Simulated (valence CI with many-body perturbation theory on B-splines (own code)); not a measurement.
Values are calculated unless marked as measured or tabulated.
# Md36+: magnetic and hyperfine properties of the levels

Method: valence CI with perturbative core correlation (CI+MBPT): five valence electrons over a frozen Dirac-Fock core [Kr] 4d10 4f14, radial functions for each j: 11 s, 11 p, 10 d, 8 f, 5 g, 2 h, with the one-electron correlation potential Σ1, the two-electron term Σ2, the three-electron term Σ3, Breit, model QED; selected CI, second order for the rest, scaled by the run's own slope (own B-spline code, finite nucleus).

The last digits are not significant, and no measured levels were compared; by estimate large intervals hold to a few tenths of a per cent, small ones and those within an open d or f shell to about a per cent. Among the levels kept, up to 260 cm⁻¹ of a level comes from second order outside the variational space, and about a tenth of that is noise between levels of different J, which matters for small intervals. The list stops below the first excitations out of the core.

A/g_I is the dipole constant over the nuclear g factor μ/I (μ in nuclear magnetons, uniformly magnetised nucleus), B/Q the quadrupole constant per barn. Both hold the static response of the core; the bare values leave it out. Large factors of s and p1/2 electrons are usually good to 5 to 10 %; those of open d and f shells near neutrality can be off by tens of per cent, and small factors of p3/2, d and f electrons come from cancelling terms and can be off by a factor of two or in sign, in half-filled shells by more. B is blank for J = 1/2, where it vanishes, and for nearly pure S terms. Energies count from the lowest level.

Levels are named by their leading jj configuration (3d3/2^4 stands for four electrons in 3d with j = 3/2), which in mixed levels can hold well under half, so a name can repeat and another be missing.

```tsv
Level	E (cm⁻¹)	g	A/g_I (MHz)	A/g_I bare	B/Q (MHz/b)	B/Q bare
(5s^2 5p1/2^2 5p3/2) J=3/2	0	1.347	46900	43000	108000	103000
(5s^2 5p1/2 5p3/2^2) J=3/2	1021500	1.462	-130000	-128000	9200	8820
(5s^2 5p1/2 5p3/2^2) J=5/2	1052500	1.197	226000	217000	131	161
(5s^2 5p1/2^2 5d3/2) J=3/2	1073600	0.788	23800	22600	19000	17100
(5s^2 5p1/2 5p3/2^2) J=1/2	1093300	0.661	941000	907000		
(5s^2 5p1/2^2 5d5/2) J=5/2	1300300	1.205	12100	11400	11100	9140
(5s 5p1/2^2 5p3/2^2) J=5/2	1722700	1.471	540000	517000	26000	24900
(5s 5p1/2^2 5p3/2^2) J=1/2	1810100	2.055	2500000	2400000		
(5s 5p1/2^2 5p3/2^2) J=3/2	1817700	1.185	-432000	-419000	-18400	-17700
```

Timing: the run behind this needed 2.4 min of wall time on one thread of Arm Neoverse V1. The host was shared with other jobs, which can slow a run.
